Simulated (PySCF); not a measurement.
# Spectroscopy problems

One conformer, one averaged value for each set of equivalent atoms, non-relativistic, gas phase. Shielding tensors at PBE0/pcSseg-1 (GIAO); GFN2-xTB geometry; PySCF 2.14.0 with density-fitted response routines.

Referencing at the same level of theory: ¹H and ¹³C vs TMS. Splittings of carbon signals by F and P are missing where no couplings were computed. Where no couplings were computed, multiplicities follow the n + 1 count of equivalent neighbours, and m marks all less simple cases (inequivalent or close neighbours, rings, F or P nearby). Shifts are as computed. Against solution values, carbons near 30 ppm lie about +3 ppm off and those near 130 ppm about +5 ppm (rms about the fit 2.1 ppm; single classes can miss by 10 ppm). Of 1328 compounds with measured shifts, 309 miss one by over three times the rms of a fit or turn the order of signals round; such compounds aren't used in these exercises. Signals without a measured value on file couldn't be tested in this way; 1H shifts scatter by 0.2 ppm about their fit, and single ones miss by 0.5 ppm.

Task: C8H9F. ¹H NMR (400 MHz, computed): δ 6.80 (m, 1H), 6.73 (m, 1H), 6.47 (d, 1H), 5.38 (m, 2H), 1.86 (m, 2H), 1.61 (m, 2H). ¹³C{¹H} NMR (computed): δ 152.1 (C), 151.9 (CH), 138.9 (CH), 134.9 (CH), 81.3 (CH2), 41.6 (C), 17.1 (CH2). Identify the compound.

Result: `FCC1=CC=CC12CC2`. Rings plus π bonds: 4 (2 rings in the answer). 7 carbon signals for 8 carbons: some carbons are equivalent by symmetry or fast rotation. Carbon types of the structure: 2 × C, 3 × CH, 3 × CH2, which accounts for all hydrogens. δC 152.1: fully substituted alkene carbon; an sp2 carbon of a C=C bond. δC 151.9, 138.9, 134.9: alkene CH; the olefinic region. δC 81.3: allylic sp3 CH2 bonded to F; the inductive effect lowers its shielding. δH 5.38: hydrogen on an allylic sp3 CH2 bonded to F; its carbon carries F, an electronegative neighbour.

The data come from this structure; uniqueness wasn't tested.

Task: C8H9F. ¹H NMR (400 MHz, computed): δ 7.00 (s, 1H), 6.97 (m, 2H), 2.46 (s, 6H). ¹³C{¹H} NMR (computed): δ 173.4 (C), 146.0 (C), 129.8 (CH), 118.3 (CH), 24.0 (CH3). Identify the compound.

Result: 5-fluoro-m-xylene (Cc1cc(C)cc(F)c1). The formula gives 4 degrees of unsaturation (1 ring in the answer). 5 carbon signals for 8 carbons: some carbons are equivalent by symmetry or fast rotation. Carbon types of the structure: 3 × C, 3 × CH, 2 × CH3, which accounts for all hydrogens. δC 173.4: aromatic carbon bearing fluorine; σ withdrawal by the attached heteroatom moves it downfield of the ring CH carbons. δC 146.0: substituted aromatic carbon. δC 129.8, 118.3: aromatic CH. δC 24.0: methyl carbon on an aromatic ring; a saturated carbon with 1 carbon neighbour and no heteroatom attached.

This is the structure that produced the data.

Time and hardware: of two timed runs behind this (PBE0/pcSseg-1 NMR shielding; inputs of 18 atoms), the shorter took 25 s of wall time and the longer 48 s, on one thread of Arm Neoverse N1 or Arm Neoverse V2. The hosts were shared with other jobs, which can slow a run.
